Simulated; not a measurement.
Starting geometry of a relaxation: C2H8F2Si2 (intended: SMILES C[Si@@H](F)[SiH2]CF), positions of C5 and F6 exchanged.

```xyz
14

C      2.4172    -0.1126     0.5242
Si     0.8337     0.7288     0.0076
F      1.0027     1.3373    -1.5557
Si    -0.8375    -0.7509     0.0526
C     -2.3026     0.5654    -1.7470
F     -2.4258     0.0869    -0.4568
H      2.3037    -0.5138     1.5522
H      3.2491     0.6209     0.5028
H      2.6388    -0.9445    -0.1754
H      0.5364     1.8302     0.9350
H     -0.9792    -1.2821     1.4162
H     -0.5415    -1.8517    -0.8760
H     -2.6361     0.9303     0.2324
H     -3.2589    -0.6441    -0.4120
```
Charge 0, spin multiplicity 1.

Problem. Does this structure survive relaxation with PBE-D3(BJ)/def2-TZVP, restricted, and what comes out?

Solution. After 57 energy evaluations the energy has fallen by 402.4 kcal/mol and it ends as a complex of C2H7FSi2 + FH (closest contact C5···H14 2.1 Å), SMILES C[Si@@H](F)C=[SiH2].F. Against the start: No longer counted as bonds: Si2–Si4 (2.23 → 3.12 Å), Si4–F6 (1.87 → 2.96 Å), Si4–H12 (1.47 → 2.44 Å), C5–F6 (1.38 → 3.02 Å). Newly counted as bonds: Si2–C5 (3.60 → 1.84 Å), Si4–C5 (2.67 → 1.72 Å), Si4–H13 (2.47 → 1.49 Å), C5–H12 (3.11 → 1.10 Å), F6–H14 (1.11 → 0.96 Å). The end point (C1): minimum of the loosely bound pieces.

Final geometry:
```xyz
14

C      2.4641     0.1555    -0.0454
Si     0.6844     0.6801    -0.2490
F      0.5314     1.2935    -1.7498
Si    -1.7745    -0.6439     1.1400
C     -0.5052    -0.7087    -0.0239
F     -3.0333     0.1883    -1.4050
H      2.6443    -0.2043     0.9780
H      3.1431     0.9979    -0.2408
H      2.7146    -0.6569    -0.7431
H      0.3169     1.7761     0.7008
H     -2.6738    -1.7879     1.4525
H     -0.3263    -1.6602    -0.5368
H     -2.0584     0.5970     1.9055
H     -2.1274    -0.0264    -1.1829
```

Another start of this set ends 11.4 kcal/mol lower at this level (the intended structure, SMILES C[Si@@H](F)[SiH2]CF; C1). Distances between the pieces and their soft modes are only loosely converged. Bonds are judged by distance (1.2 times the sum of covalent radii, 1.32 for bridging hydrogen, 1.5 where pieces are held stiffly; atoms across a flat four-ring of two O, N, S or halogen bridges, and doubly bridged s-block atoms, are not joined).
